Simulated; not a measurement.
Consider the substitution at a C–C bond: `FC[CH2][GeH2][F]` + `FBS` → `FBSCF` + `[CH3][GeH2][F]`.

Gas-phase electronic energies from the program, PBE0-D4/def2-TZVP geometries. CCSD(T)/CBS adds triple-zeta CCSD(T) − MP2 to the extrapolated MP2 energy (def2 sets, frozen cores). This one scheme is used for every species. Functionals use def2-TZVPP. For Ge outer-core shells are correlated without core-valence functions, which leaves a few kJ/mol of doubt a bond. Scalar relativity is left out up to krypton. Each species was taken in one conformer, which may not be the lowest.

`FC[CH2][GeH2][F]`:

```xyz
11

F    -1.027   -2.369    0.378
C    -0.070   -1.374    0.248
C    -0.737   -0.044    0.018
Ge    0.543    1.413   -0.166
F     1.573    0.979   -1.509
H     0.576   -1.647   -0.590
H     0.525   -1.375    1.167
H    -1.341   -0.075   -0.892
H    -1.404    0.196    0.852
H     1.483    1.554    1.043
H    -0.122    2.742   -0.547
```

`FBS`:

```xyz
5

F    -1.144   -1.233    0.605
B    -0.306   -0.235    0.380
S     0.375   -0.065   -1.271
H    -0.031    0.513    1.268
H     1.107    1.021   -0.982
```

`FBSCF`:

Z-matrix (Å, degrees):
```
C
F 1 1.369
S 1 1.808 2 111.3
H 1 1.090 2 108.8 3 121.3
H 1 1.091 2 108.7 3 -117.8
B 3 1.791 1 102.1 2 88.5
F 6 1.323 3 121.6 1 1.8
H 6 1.193 3 118.6 1 -179.1
```

`[CH3][GeH2][F]`:

```xyz
8

C     0.408   -0.181    0.944
Ge   -0.258    0.119   -0.849
F    -1.873    0.764   -0.674
H     1.420   -0.590    0.908
H    -0.238   -0.886    1.468
H     0.429    0.759    1.495
H    -0.418   -1.173   -1.667
H     0.530    1.187   -1.625
```

| level | ΔE (kJ/mol) |
| --- | --- |
| PBE0-D4 | 8.0 |
| SCS-MP2/def2-TZVPP | 12.3 |
| SCS-MP2/def2-QZVPP | 11.3 |
| MP2/CBS(def2) | 10.2 |

(1) What does CCSD(T)/CBS give? (An estimate is asked.)

Largest T1 diagnostic among the species: 0.014.

## Answers

(1) The program gave: +11.6 kJ/mol. The listed levels differ from it by -3.6, 0.7, -0.3, -1.4 kJ/mol.

From PBE to PBE0 (25 % exact exchange), in def2-TZVPP and without D4, ΔE moves by +3.4 kJ/mol.

CCSD(T)/CBS has its own doubt, a few kJ/mol and more with outer-core shells, so smaller differences from it don't rank the levels.

Wall-clock times of runs on species here (5 to 11 atoms): PBE0-D4/def2-TZVPP single point (4 runs), 0.65 to 3.8 s each on 2 to 4 threads; PBE0-D4/def2-TZVP relaxation (4 runs), 3.8 to 39 s each on 2 to 4 threads; MP2/def2-QZVPP single point (3 runs), 13 to 39 s each on 2 to 4 threads; PBE0-D4/def2-TZVP vibrational analysis (3 runs), 15 s to 2.3 min each on 2 threads; CCSD(T)/def2-TZVPP single point (4 runs), 4.3 s to 5.7 min each on 2 to 4 threads; CCSD(T)/def2-QZVPP single point, 3.1 min on 2 threads. The processor was Arm Neoverse V1 (where recorded). Some hosts were shared, so the times are rough. The program was a development build.
